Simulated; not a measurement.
Trial structure: Bi(CH3)2, start shape: linear.

```xyz
9

Bi     0.0000     0.0000     0.0000
C      0.0000     0.0000     2.1937
H     -1.0275     0.0000     2.5576
H      0.5137    -0.8898     2.5576
H      0.5137     0.8898     2.5576
C      0.0000     0.0000    -2.1937
H      1.0275     0.0000    -2.5576
H     -0.5137    -0.8898    -2.5576
H     -0.5137     0.8898    -2.5576
```
Charge 0, spin multiplicity 2.

Calculation: PBE0-D3(BJ)/def2-TZVP with def2 ECPs, unrestricted as run.

After 6 energy evaluations the energy has fallen by 19.4 kcal/mol and the intended bonds are there, in a shape that is linear. The end point (D3d): saddle of order 3, 217i, 207i, 207i cm⁻¹ (smaller imaginary values count as noise). The lowest imaginary mode moves mainly C2, C6, H5, H4, H8. The symmetry of the start probably held the run here.
Pushed off the saddle, the structure relaxes by a further 53.3 kcal/mol and now the bonds are those of the previous point, in a shape that is bent, 93° (now against before: Bi–C 2.26 against 2.53 Å; sorted bond angles differing by up to 87°, perhaps another electronic state). The end point (Cs): first-order saddle, 89i cm⁻¹. The lowest imaginary mode moves mainly H4, H5, H3.
Displaced along the imaginary mode, the structure relaxes by a further 0.47 kcal/mol and now the bonds are those of the previous point, in a shape that is bent, 92° (now against before: another conformation, C–Bi–C–H torsions 59/60/180° against 0/60/120/180°). The end point (C2v): minimum.

Final geometry:
Bond lengths (Å): Bi1–C2 2.257, Bi1–C6 2.257, C2–H3 1.090, C2–H4 1.089, C2–H5 1.090, C6–H7 1.089, C6–H8 1.090, C6–H9 1.090; angles (°): C2–Bi1–C6 92.1, Bi1–C2–H3 109.1, Bi1–C2–H4 109.7, Bi1–C2–H5 109.1, H3–C2–H4 109.7, H3–C2–H5 109.4, H4–C2–H5 109.7, Bi1–C6–H7 109.7, Bi1–C6–H8 109.1, Bi1–C6–H9 109.1, H7–C6–H8 109.7, H7–C6–H9 109.7, H8–C6–H9 109.4.

At the end point <S²> = 0.75. Spin–orbit coupling is left out, which matters for heavy atoms. At the first point: <S²> is 1.81 against 0.75 for a pure state, so the energy is that of a mixture of spin states. Bonds are judged by distance (1.2 times the sum of covalent radii, 1.32 for bridging hydrogen, 1.5 where pieces are held stiffly; atoms across a flat four-ring of two O, N, S or halogen bridges, and doubly bridged s-block atoms, are not joined).
